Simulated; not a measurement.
Complexes of Mo with 0 d electrons: binding per atom (eV) at several levels, gas phase, relaxed structures. Core potentials for Mo in the def2 sets, no spin–orbit coupling. Binding counts from free atoms in the multiplicity of their measured ground term, without zero-point energy. Names give formal oxidation states. A dash marks a value that wasn't run or was left out as unsound. The structures are stationary points that may keep the symmetry of their start. Remarks come from the PBE and PBE0 runs and from stability tests at other levels; not every state was tested.

| species | state | geometry | PBE-D4/def2-SVP | PBE-D4/def2-TZVPD | r2SCAN-D4/def2-TZVP | PBE0-D4/def2-SVP | PBE0-D4/def2-TZVP | PBE0-D4/def2-TZVPD | remarks |
| --- | --- | --- | --- | --- | --- | --- | --- | --- | --- |
| MoMe6 (C6H18Mo) | singlet | r2SCAN-D4/def2-SVP | 3.81 | 3.79 | 3.72 | 3.72 | 3.70 | 3.71 | – |
| Mo(NH)2(OH)2 (MoN2O2H4) | singlet | B3LYP-D4/def2-SVP | 4.16 | 4.13 | 3.87 | 3.82 | 3.80 | 3.81 | restricted SCF unstable in HF |
| MoO3 | singlet | r2SCAN-D4/def2-TZVP | 5.11 | 5.03 | 4.55 | 4.32 | 4.28 | 4.29 | restricted SCF unstable in HF |
| MoO2F2 | singlet | PBE-D4/def2-SVP | 5.27 | 5.14 | 4.78 | 4.61 | 4.54 | 4.55 | – |
| MoOF4 | singlet | PBE-D4/def2-SVP | 4.93 | 4.77 | 4.47 | 4.33 | 4.23 | 4.25 | – |
| Mo(NH)2Cl2 (MoN2Cl2H2) | singlet | PBE-D4/def2-SVP | 3.91 | – | 3.59 | 3.55 | 3.53 | – | restricted SCF unstable in HF |

Problem. Estimate the rows for Mo(NH)2(NH2)2 (MoN4H6) (singlet, r2SCAN-D4/def2-SVP geometry); MoO2(CH2SiH3)2 (C2H10MoO2Si2) (singlet, PBE-D4/def2-SVP geometry); Mo(NH)2F2 (MoN2F2H2) (singlet, PBE-D4/def2-SVP geometry).

Solution. 
| species | state | geometry | PBE-D4/def2-SVP | PBE-D4/def2-TZVPD | r2SCAN-D4/def2-TZVP | PBE0-D4/def2-SVP | PBE0-D4/def2-TZVP | PBE0-D4/def2-TZVPD | remarks |
| --- | --- | --- | --- | --- | --- | --- | --- | --- | --- |
| Mo(NH)2(NH2)2 (MoN4H6) | singlet | r2SCAN-D4/def2-SVP | 3.87 | 3.86 | 3.62 | 3.61 | 3.60 | 3.60 | – |
| MoO2(CH2SiH3)2 (C2H10MoO2Si2) | singlet | PBE-D4/def2-SVP | 3.85 | – | 3.75 | 3.69 | 3.68 | – | – |
| Mo(NH)2F2 (MoN2F2H2) | singlet | PBE-D4/def2-SVP | 4.34 | 4.27 | 3.96 | 3.91 | 3.86 | 3.87 | restricted SCF unstable in HF |

Time and hardware: 107 timed runs behind this (inputs of 4 to 25 atoms) took 0.25 s to 2.3 min of wall time each (median 4.4 s), on 4 threads of various AMD EPYC, Arm Neoverse and Intel Xeon processors. For example: PBE-D4/def2-SVP single point (10 runs, 4 to 25 atoms), 0.25 to 6 s each; r2SCAN-D4/def2-TZVP relaxation (4 atoms), 2.2 s; PBE0-D4/def2-TZVPD single point (13 runs, 4 to 25 atoms), 0.55 to 53 s each; PBE0-D4/def2-TZVP single point (27 runs, 4 to 25 atoms), 0.4 s to 2.3 min each; r2SCAN-D4/def2-TZVP single point (25 runs, 4 to 25 atoms), 0.6 s to 2.1 min each; B3LYP-D4/def2-SVP relaxation (9 atoms), 29 s. This isn't a like-for-like benchmark. The hosts were shared, and the program was a development build.
